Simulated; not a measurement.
Input:

Input:
```yaml
crystal:
  periodic: [false, false, false]
  atoms:
    - {symbol: C, position_ang: [-2.37130481, 0.24005937, -0.13574572]}
    - {symbol: C, position_ang: [-0.94002001, 0.37207793, 0.39622560]}
    - {symbol: C, position_ang: [0.11087895, -0.31149729, -0.48165021]}
    - {symbol: S, position_ang: [1.81930045, -0.15814887, 0.14644682]}
    - {symbol: H, position_ang: [-2.66405344, -0.81183204, -0.21758690]}
    - {symbol: H, position_ang: [-3.10164373, 0.73813505, 0.51175033]}
    - {symbol: H, position_ang: [-2.46062372, 0.67894364, -1.13488435]}
    - {symbol: H, position_ang: [-0.66952809, 1.42803663, 0.49390176]}
    - {symbol: H, position_ang: [-0.87125586, -0.05026678, 1.40352482]}
    - {symbol: H, position_ang: [0.03182523, 0.11439454, -1.49336930]}
    - {symbol: H, position_ang: [-0.17085234, -1.37086923, -0.57946342]}
basis:
  gaussian:
    orbitals: def2-TZVPD
hamiltonian:
  xc: {name: HSE06}
total_charge: -1
output: {forces: true}
```

Task: What final total energy does it print?

Result: -516.50445 Eh (HSE06/def2-TZVPD). The basis has 220 functions.
